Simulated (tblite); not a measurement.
Parent: `[OH:1][Si@@H:2]1[CH:3]=[CH:4][O:5]1` with H–O1–Si2–C3 50°, C2H4O2Si.

Computed geometry: GFN2-xTB, gas phase. One conformer each, not checked by frequencies here.

```json
{"coordinate of the parent": "O1–Si2", "value": "1.614 Å"}
{"coordinate of the parent": "Si2–C3", "value": "1.891 Å"}
{"coordinate of the parent": "C3=C4", "value": "1.333 Å"}
{"coordinate of the parent": "C4–O5", "value": "1.381 Å"}
{"coordinate of the parent": "Si2–O5", "value": "1.710 Å"}
{"coordinate of the parent": "O1–Si2–C3", "value": "125.0°"}
{"coordinate of the parent": "O1–Si2–O5", "value": "113.8°"}
{"coordinate of the parent": "C3–Si2–O5", "value": "74.7°"}
{"coordinate of the parent": "Si2–C3–C4", "value": "85.8°"}
{"coordinate of the parent": "C3–C4–O5", "value": "107.6°"}
{"coordinate of the parent": "Si2–O5–C4", "value": "91.8°"}
```

Task: How does the shared frame change in `[OH:1][Si@@:2]1([CH:3]2[CH2:4][CH2:5]2)[CH:6]=[CH:7][O:8]1` with H–O1–Si2–C3 164°, O1–Si2–C3–C4 -23°, C5H8O2Si? Atoms pair as O1 = O1, Si2 = Si2, C3 = C6, C4 = C7, O5 = O8 (parent first).

Result: 
| parent | relative | value in the relative | change |
| --- | --- | --- | --- |
| O1–Si2 | O1–Si2 | 1.623 Å | +0.009 |
| Si2–C3 | Si2–C6 | 1.893 Å | +0.002 |
| C3=C4 | C6=C7 | 1.331 Å | -0.002 |
| C4–O5 | C7–O8 | 1.379 Å | -0.002 |
| Si2–O5 | Si2–O8 | 1.716 Å | +0.006 |
| O1–Si2–C3 | O1–Si2–C6 | 122.0° | -3.0 |
| O1–Si2–O5 | O1–Si2–O8 | 111.6° | -2.2 |
| C3–Si2–O5 | C6–Si2–O8 | 74.6° | -0.1 |
| Si2–C3–C4 | Si2–C6–C7 | 85.7° | -0.1 |
| C3–C4–O5 | C6–C7–O8 | 108.0° | +0.4 |
| Si2–O5–C4 | Si2–O8–C7 | 91.6° | -0.2 |

Of the parent's bonds, O1–Si2 changes most (+0.009 Å). Bonds of the relative outside the shared frame: Si2–C3 1.866, C3–C4 1.504, C4–C5 1.489, C3–C5 1.504 Å. Point group C1 → C1.

Cost: of two timed runs behind this (GFN2-xTB geometry optimisation; inputs of 9 to 16 atoms), the shorter took 0.22 s of wall time and the longer 0.61 s, on one thread of Arm Neoverse N1. The hosts were shared, so the times are rough.
